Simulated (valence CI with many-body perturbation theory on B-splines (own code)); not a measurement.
## Basis-set convergence for Lr⁴⁰⁺

Calculated by relativistic CI+MBPT: three valence electrons over a frozen Dirac-Fock core [Kr] 4d10 4f14, radial functions for each j: 9 s, 9 p, 8 d, 6 f, 3 g, 1 h, with the one-electron correlation potential Σ1 (screened to all orders), the two-electron term Σ2, the three-electron term Σ3, Breit, model QED; selected single and double excitations, second order for the rest, scaled by the run's own slope (own B-spline code, finite nucleus).

No measured spectrum was set against this ion. As an estimate, large intervals hold to a few tenths of a per cent, small ones and those within an open d or f shell to about a per cent. The list stops below the first excitations out of the core.

The reference run has the lowest level (5s^2 5p1/2) J=1/2 and an ionisation energy of 1637.68 eV. Its largest variational space holds 4607 state functions.

Levels are named by their leading jj configuration (3d3/2^4 stands for four electrons in 3d with j = 3/2), which in mixed levels can hold well under half, so a name can repeat and another be missing. Letters in brackets count levels of one name in rising energy.

Changed runs:
A. basis 6 s, 6 p, 5 d, 3 f, 1 g
B. basis 5 s, 5 p, 4 d, 2 f

Excitation energies of the reference run in cm⁻¹, and shifts in cm⁻¹:

```json
{"Level": "(5s 5p1/2^2) J=1/2", "Reference": "740221", "A": "-2.7", "B": "+31"}
{"Level": "(5s^2 5p3/2) J=3/2", "Reference": "1247190", "A": "-74", "B": "-126"}
{"Level": "(5s 5p1/2 5p3/2) J=3/2 [a]", "Reference": "1902100", "A": "-265", "B": "-588"}
{"Level": "(5s 5p1/2 5p3/2) J=5/2", "Reference": "1955880", "A": "-121", "B": "-170"}
{"Level": "(5s 5p1/2 5p3/2) J=3/2 [b]", "Reference": "2022730", "A": "-5.5", "B": "+144"}
{"Level": "(5s 5p1/2 5p3/2) J=1/2", "Reference": "2028360", "A": "-14", "B": "+83"}
{"Level": "Ionisation energy (eV)", "Reference": "1637.68", "A": "-0.038", "B": "-0.08"}
```

Time and hardware: 3 timed runs behind this took 66 to 86 s of wall time each, on one thread of Arm Neoverse V1. The hosts were shared with other jobs, which can slow a run.
